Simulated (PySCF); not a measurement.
## How methods differ on the ionisation energy of Cm⁵⁸⁺

Cm⁵⁸⁺ [Kr] 4d2 (3F) → Cm⁵⁹⁺ [Kr] 4d1 (2D), as a difference of total energies. All numbers are calculated (PySCF 2.14, the spin-free X2C one-electron Hamiltonian (Gaussian nucleus), in an even-tempered Gaussian basis (18 s from 8.9 bohr⁻², ratio 2.5; 14 p from 12 bohr⁻², ratio 2.5; 8 d from 12 bohr⁻², ratio 2.5; 4 f from 47 bohr⁻², ratio 2.7; 3 g from 70 bohr⁻², ratio 2.7)). The calculations carry no spin-orbit coupling.

```json
{"method": "UHF", "ionisation energy (eV)": "3639.1"}
{"method": "PBEsol", "ionisation energy (eV)": "3640.6"}
{"method": "TPSSh", "ionisation energy (eV)": "3640.9"}
```

Spin-orbit coupling is strong in these open shells (close to jj coupling). The scalar numbers leave it out and a first-order estimate fails, so it can dominate the gap to the real levels.

Breit and QED terms and the two-electron picture change are absent.

For comparison: 3679 ± 6 eV (theoretical estimate listed by NIST; NIST Atomic Spectra Database, ionization energies).
